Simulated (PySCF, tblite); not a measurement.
Compound: C3H9BrOSi2.
SMILES: `O[SiH2][Si@H](Br)C1CC1`

Jobs on this species (16 atoms, 98 electrons) with PySCF (density fitting). Hardware of each: Arm Neoverse V2, one thread, on a shared host. Times come from a shared host and carry two figures at best.

Question: Rank these jobs by wall time, shortest first.
A. PBE0/pcSseg-1; shieldings, ring-centre shieldings, charges and field gradients; 202 basis functions
C. CAM-B3LYP/def2-SVPD; 8 singlets by full TDDFT, 3 Tamm–Dancoff triplets, polarisability, density and orbital grids written; 244 basis functions

Answer: A (40 s), C (98 s).

All jobs:

```tsv
level and settings	work	basis functions	SCF cycles	wall time
PBE0/pcSseg-1	shieldings, ring-centre shieldings, charges and field gradients	202	12	40 s
CAM-B3LYP/def2-SVPD	8 singlets by full TDDFT, 3 Tamm–Dancoff triplets, polarisability, density and orbital grids written	244	11	98 s
```
